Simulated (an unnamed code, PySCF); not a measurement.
This unnamed-code input computes a CCSD(T)/cc-pVDZ energy:

Unnamed-code input:
```yaml
crystal:
  periodic: [false, false, false]
  atoms:
    - {symbol: F, position_ang: [-1.12968485, -0.21998396, 0.01408414]}
    - {symbol: C, position_ang: [-0.02344835, 0.49606341, 0.02044072]}
    - {symbol: F, position_ang: [1.14531708, -0.11072499, -0.02771129]}
basis:
  gaussian:
    orbitals: cc-pVDZ
magnetization: {spin_polarized: true, initial_magnetization: 2}
correlation: {method: ccsd_t, electrons: outside_noble_gas}
```

Question: Write the same calculation for PySCF and say what it gives.

Answer: 
```python
from pyscf import gto, scf, mp, cc as ccmod

mol = gto.M(
    atom='''
    F    -1.12968485   -0.21998396    0.01408414
    C    -0.02344835    0.49606341    0.02044072
    F     1.14531708   -0.11072499   -0.02771129
    ''',
    basis='cc-pvdz',
    charge=0,
    spin=2,
    verbose=4,
)

mf = scf.UHF(mol)
mf.conv_tol = 1e-10
mf.max_cycle = 100
mf.kernel()
mo, _, stable, _ = mf.stability(return_status=True)
if not stable:
    mf.kernel(mf.make_rdm1(mo, mf.mo_occ))
mp2 = mp.MP2(mf, frozen=3).run()
cc = ccmod.CCSD(mf, frozen=3)
cc.max_cycle = 100
cc.kernel()
et = cc.ccsd_t()
print(f'E(CCSD(T)) = {cc.e_tot + et:.9f}')
```
It gives -237.09592 Eh, and the unnamed code -237.09592 Eh, a difference of 0.01 mEh, from the treatment of integrals.

This is an excited triplet: at this geometry the singlet lies 2.05 eV lower at RI-MP2/CBS(aug-cc-pVTZ,aug-cc-pVQZ)+[CCSD(T)-MP2]/aug-cc-pVTZ.
